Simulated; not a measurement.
Results of a calculation; reference values are marked as such.
Species: Hf V. Configuration: [Xe] 4f14. Level of theory: Dirac Kohn-Sham, exchange-only LDA, spin-unpolarised, spherical densities, point nucleus (a radial shooting solver on a logarithmic mesh with Libxc functionals).

Unscreened Slater integrals over Kohn-Sham orbitals (eV). Large and small components are both included.

| integral | value |
|---|---|
| F0(4f7/2,4f7/2) | 37.390 |
| F2(4f7/2,4f7/2) | 17.720 |
| F4(4f7/2,4f7/2) | 11.106 |
| F6(4f7/2,4f7/2) | 7.9866 |
| F0(4f7/2,4f5/2) | 37.699 |
| F2(4f7/2,4f5/2) | 17.877 |
| F4(4f7/2,4f5/2) | 11.207 |
| G2(4f7/2,4f5/2) | 17.817 |
| G4(4f7/2,4f5/2) | 11.171 |
| G6(4f7/2,4f5/2) | 8.0345 |
| F0(4f7/2,5p3/2) | 22.240 |
| F2(4f7/2,5p3/2) | 7.2291 |
| G2(4f7/2,5p3/2) | 3.4500 |
| G4(4f7/2,5p3/2) | 2.7196 |
| F0(4f7/2,5p1/2) | 23.668 |
| G4(4f7/2,5p1/2) | 3.2665 |
| F0(4f5/2,4f5/2) | 38.014 |
| F2(4f5/2,4f5/2) | 18.041 |
| F4(4f5/2,4f5/2) | 11.313 |
| F0(4f5/2,5p3/2) | 22.305 |
| F2(4f5/2,5p3/2) | 7.1508 |
| G2(4f5/2,5p3/2) | 3.3400 |
| G4(4f5/2,5p3/2) | 2.6460 |
| F0(4f5/2,5p1/2) | 23.745 |
| G2(4f5/2,5p1/2) | 4.0966 |
| F0(5p3/2,5p3/2) | 18.311 |
| F2(5p3/2,5p3/2) | 9.8956 |
| F0(5p3/2,5p1/2) | 18.969 |
| G2(5p3/2,5p1/2) | 10.069 |
| F0(5p1/2,5p1/2) | 19.732 |

Time and hardware: the calculation behind this took 0.22 s of wall time on one thread of Arm Neoverse N1. The host was shared with other jobs, which can slow a run.
